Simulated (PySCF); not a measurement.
Isomers of C5H5ClO.

All values: CAM-B3LYP/def2-SVPD (PySCF) at GFN2-xTB geometries, gas phase, one conformer each. Core orbitals are frozen in the response; Δα² is half the sum of the squared differences of the principal polarisabilities.

Problem. Rank by HOMO–LUMO gap, highest first.
A. `[CH:1]#[C:2][C@@H:3]([Cl:4])[CH2:5][CH:6]=[O:7]` with C2–C3–C5–C6 74°, C3–C5–C6–O7 8°
B. `C=C1C=C(Cl)OC1`
C. `[CH2:1]=[CH:2][C:3](=[CH2:4])[C:5](=[O:6])[Cl:7]` with C1–C2–C3–C4 180°, C2–C3–C5–O6 0°
D. `ClC1=COC=CC1`

Solution. A (9.40 eV), D (8.52 eV), B (7.61 eV), C (7.41 eV).

Problem. Rank by dipole moment, lowest first.
A. `[CH:1]#[C:2][C@@H:3]([Cl:4])[CH2:5][CH:6]=[O:7]` with C2–C3–C5–C6 74°, C3–C5–C6–O7 8°
B. `C1C(Cl)=COC=C1`
C. `C=C1C=C(Cl)OC1`
D. `[CH2:1]=[CH:2][C:3](=[CH2:4])[C:5](=[O:6])[Cl:7]` with C1–C2–C3–C4 180°, C2–C3–C5–O6 0°

Solution. C (1.39 D), B (1.60 D), A (2.11 D), D (3.19 D).

All values together:

| SMILES | μ (D) | HOMO (eV) | LUMO (eV) | α (Å³) | Δα (Å³) |
| --- | --- | --- | --- | --- | --- |
| C#C[C@@H](Cl)CC=O | 2.11 | -9.34 | 0.06 | 10.90 | 3.15 |
| C=CC(=C)C(=O)Cl | 3.19 | -8.78 | -1.37 | 11.75 | 7.66 |
| C=C1C=C(Cl)OC1 | 1.39 | -7.36 | 0.26 | 11.85 | 9.31 |
| ClC1=COC=CC1 | 1.60 | -7.69 | 0.82 | 10.68 | 5.37 |

Conformers: `[CH:1]#[C:2][C@@H:3]([Cl:4])[CH2:5][CH:6]=[O:7]` with C2–C3–C5–C6 74°, C3–C5–C6–O7 8°; `[CH2:1]=[CH:2][C:3](=[CH2:4])[C:5](=[O:6])[Cl:7]` with C1–C2–C3–C4 180°, C2–C3–C5–O6 0°.

Time and hardware: 4 timed runs behind this (TDDFT CAM-B3LYP/def2-SVPD; inputs of 12 atoms) took 27 to 70 s of wall time each, on one thread of various Arm Neoverse and Intel Xeon processors (where recorded). Some hosts were shared with other jobs, which can slow a run.
